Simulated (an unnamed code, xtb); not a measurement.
# Relative energy of two structures of GeH6PSi+

Structure I: `[SiH3][PH2+][GeH]`, a singlet. Structure II: a singlet given by its coordinates. Both are isolated ions in the gas phase, relaxed with PBE-D3(BJ)/def2-SVP; the shapes shown needn't be the lowest conformers.

I (Å):

```yaml
atoms:
  - { symbol: Ge, position_ang: [-2.7773, 0.3271, -1.3237] }
  - { symbol: P, position_ang: [-0.3888, -0.1091, -0.7671] }
  - { symbol: Si, position_ang: [0.8805, 1.5316, 0.2770] }
  - { symbol: H, position_ang: [0.8264, 2.6837, -0.6733] }
  - { symbol: H, position_ang: [0.1446, 1.7660, 1.5562] }
  - { symbol: H, position_ang: [2.2367, 0.9233, 0.4338] }
  - { symbol: H, position_ang: [-0.3211, -1.2431, 0.1011] }
  - { symbol: H, position_ang: [0.3659, -0.5614, -1.8911] }
  - { symbol: H, position_ang: [-2.9223, 0.4650, 0.2762] }
```

II (Å):

| atom | x (Å) | y (Å) | z (Å) |
| --- | --- | --- | --- |
| Ge | 1.5053 | -0.0488 | 0.9020 |
| P | 0.9449 | 1.9147 | -0.5556 |
| Si | -0.7120 | -0.7849 | 0.5349 |
| H | -1.8092 | -0.0751 | -0.2072 |
| H | -1.1795 | -1.9646 | 1.3302 |
| H | -0.2226 | 0.3078 | 1.6930 |
| H | -0.3930 | 2.2165 | -0.9535 |
| H | 1.4157 | 3.1720 | -0.0734 |
| H | 1.6239 | 1.8055 | -1.8048 |

Close contacts (Å): Ge1–P2 2.51, Ge1–Si3 2.36, Ge1–H6 1.93, P2–H7 1.43, P2–H8 1.43, P2–H9 1.43, Si3–H4 1.50, Si3–H5 1.50, Si3–H6 1.67.

**Question.** Estimate E(II) − E(I) at the level CCSD(T)/def2-TZVP.

**Answer.** Calculated at CCSD(T)/def2-TZVP: E(II) − E(I) = +0.254 eV, so structure I lies lower.

How the difference moves with the method:

```json
{"level": "PBE-D3(BJ)/def2-SVP", "geometry": "PBE-D3(BJ)/def2-SVP", "E(II) − E(I) (eV)": "+0.080", "departure from the last row (eV)": "−0.174", "job, with rough time for the two": "optimisation, 34 s"}
{"level": "HF/def2-TZVP", "geometry": "PBE-D3(BJ)/def2-SVP", "E(II) − E(I) (eV)": "+0.650", "departure from the last row (eV)": "+0.396", "job, with rough time for the two": "part of the CCSD(T) run"}
{"level": "MP2/def2-TZVP", "geometry": "PBE-D3(BJ)/def2-SVP", "E(II) − E(I) (eV)": "+0.218", "departure from the last row (eV)": "−0.036", "job, with rough time for the two": "part of the CCSD(T) run"}
{"level": "CCSD(T)/def2-TZVP", "geometry": "PBE-D3(BJ)/def2-SVP", "E(II) − E(I) (eV)": "+0.254", "departure from the last row (eV)": "", "job, with rough time for the two": "single point, 67 s"}
```

The levels shown agree on the order. The largest departure from CCSD(T)/def2-TZVP is that of HF/def2-TZVP, 0.396 eV. Levels run at GFN2-xTB geometries aren't shown.

With harmonic frequencies from PBE-D3(BJ)/def2-SVP (ideal gas, rigid rotor, one conformer each, 298.15 K, 1 atm): the zero-point term adds +0.025 eV; ΔH is +0.267 and ΔG +0.312 eV.

The correlated steps freeze 19 core orbitals; the filled d shell of Ge is correlated, in a basis made for valence electrons. Run with the unnamed code; the last row on 2 threads of Arm Neoverse V1 on a shared host.
